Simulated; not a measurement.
Reactions of `CCCCO`.

Isolated molecules relaxed with PBE0-D4/def2-TZVP; ΔE leaves out vibrations. CBS: MP2 limit from def2 TZ/QZ plus the TZ coupled-cluster correction, frozen cores. This one scheme is used for every species. Functionals use def2-TZVPP. B3LYP here is the variant with VWN-RPA as its local correlation; programs differ in this. Elements past krypton have def2 core potentials. For Ga, Ge, Hf outer-core shells are correlated without core-valence functions, which leaves a few kJ/mol of doubt a bond. Scalar relativity is left out up to krypton. Each species was taken in one conformer, which may not be the lowest.

```json
{"reaction": "`CCCCO` + `[NH2][Ga]([NH2])[OH]` → `C[O][Ga]([NH2])[NH2]` + `CCCO`", "B3LYP-D4 (kcal/mol)": "12.3", "B2PLYP (kcal/mol)": "13.5", "HF/CBS(def2) (kcal/mol)": "12.1"}
{"reaction": "`CCCCO` + H–F → `OCCCF` + CH₄", "B3LYP-D4 (kcal/mol)": "4.4", "B2PLYP (kcal/mol)": "5.0", "HF/CBS(def2) (kcal/mol)": "2.4"}
{"reaction": "`CCCCO` + `C[SiH](O)F` → `CCO[SiH](C)F` + `CCO`", "B3LYP-D4 (kcal/mol)": "7.6", "B2PLYP (kcal/mol)": "8.8", "HF/CBS(def2) (kcal/mol)": "7.2"}
{"reaction": "`CCCCO` + `C[S][Hf]([OH])([F])[Cl]` → `C[O][Hf]([F])([Cl])[S]C` + `CCCO`", "B3LYP-D4 (kcal/mol)": "8.5", "B2PLYP (kcal/mol)": "8.8", "HF/CBS(def2) (kcal/mol)": "8.4"}
{"reaction": "`CCCCO` + `O[SiH3]` → `OCC[SiH2]O` + `CC`", "B3LYP-D4 (kcal/mol)": "-13.0", "B2PLYP (kcal/mol)": "-12.2", "HF/CBS(def2) (kcal/mol)": "-9.8"}
{"reaction": "`CCCCO` + GeH₄ → `C[CH2][GeH3]` + `CCO`", "B3LYP-D4 (kcal/mol)": "-4.9", "B2PLYP (kcal/mol)": "-5.1", "HF/CBS(def2) (kcal/mol)": "-3.5"}
{"reaction": "`CCCCO` + H₂ → `CCO` + `CC`", "B3LYP-D4 (kcal/mol)": "-15.6", "B2PLYP (kcal/mol)": "-16.4", "HF/CBS(def2) (kcal/mol)": "-19.8"}
{"reaction": "`CCCCO` + `CCS` → `CCCCSCC` + H₂O", "B3LYP-D4 (kcal/mol)": "-9.0", "B2PLYP (kcal/mol)": "-7.8", "HF/CBS(def2) (kcal/mol)": "-3.3"}
{"reaction": "`CCCCO` + `NBCl` → `OCNBCl` + `CCC`", "B3LYP-D4 (kcal/mol)": "3.0", "B2PLYP (kcal/mol)": "3.5", "HF/CBS(def2) (kcal/mol)": "3.9"}
{"reaction": "`CCCCO` + `C#N` → `CCCC#N` + CH₃OH", "B3LYP-D4 (kcal/mol)": "-7.4", "B2PLYP (kcal/mol)": "-7.1", "HF/CBS(def2) (kcal/mol)": "-8.4"}
```

Give the CCSD(T)/CBS values in the same order. (Best estimate.)

The calculation gave: 15.0, 8.4, 10.3, 10.4, -12.0, -5.2, -14.0, -11.3, 4.3, -5.4 kcal/mol.

Largest T1 diagnostic: 0.015, for `C[S][Hf]([OH])([F])[Cl]`.

Wall-clock times of runs on species here (2 to 21 atoms): PBE0-D4/def2-TZVPP single point (27 runs), 0.05 to 15 s each on 2 to 4 threads, plus one NVIDIA H100 GPU for 4 of the runs; B3LYP-D4/def2-TZVPP single point (27 runs), 0.1 to 18 s each on 2 to 4 threads, plus one NVIDIA H100 GPU for 4 of the runs; CCSD(T)/def2-TZVPP single point (27 runs), 0.1 s to 16 min each on 2 to 4 threads, plus one NVIDIA H100 GPU for 4 of the runs; PBE0-D4/def2-TZVP vibrational analysis (20 runs), 0.15 s to 8.5 min each on 2 to 4 threads. They ran on various AMD EPYC, Arm Neoverse and Intel Xeon processors (where recorded). Some hosts and some GPUs were shared, and the program was a development build.
